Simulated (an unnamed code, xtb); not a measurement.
Species: SF₃, charge 0, multiplicity 2. It need not be the lowest isomer of its formula. SMILES: [S](F)(F)F

Atoms: F1, S2, F3, F4. Bonds: F1-S2, S2-F3, S2-F4.

Optimised bond lengths (Å) and angles (degrees) at several levels: GFN-FF with xtb; GFN2-xTB with xtb; SVWN5/def2-TZVP with the unnamed code; PBE/def2-TZVP with the unnamed code; PBE0/def2-TZVP with the unnamed code; wB97X-V/def2-TZVP with the unnamed code; MP2/def2-TZVP with the unnamed code.

| coordinate | GFN-FF | GFN2-xTB | SVWN5/def2-TZVP | PBE/def2-TZVP | PBE0/def2-TZVP | wB97X-V/def2-TZVP | MP2/def2-TZVP |
|---|---|---|---|---|---|---|---|
| F1-S2 | 1.536 | 1.704 | 1.666 | 1.696 | ___ | 1.656 | 1.658 |
| S2-F3 | 1.536 | 1.704 | 1.666 | 1.696 | ___ | 1.656 | 1.658 |
| S2-F4 | 1.536 | 1.601 | 1.578 | 1.601 | 1.568 | 1.571 | 1.568 |
| F1-S2-F3 | 94.5 | 176.0 | 173.7 | 169.9 | ___ | 163.1 | 160.9 |
| F1-S2-F4 | 94.5 | 88.0 | 87.7 | 88.4 | ___ | 87.8 | 88.1 |

**Question.** Some entries are withheld; supply them.

**Answer.** 
- F1-S2, PBE0/def2-TZVP: 1.657
- S2-F3, PBE0/def2-TZVP: 1.657
- F1-S2-F3, PBE0/def2-TZVP: 163.6
- F1-S2-F4, PBE0/def2-TZVP: 87.9
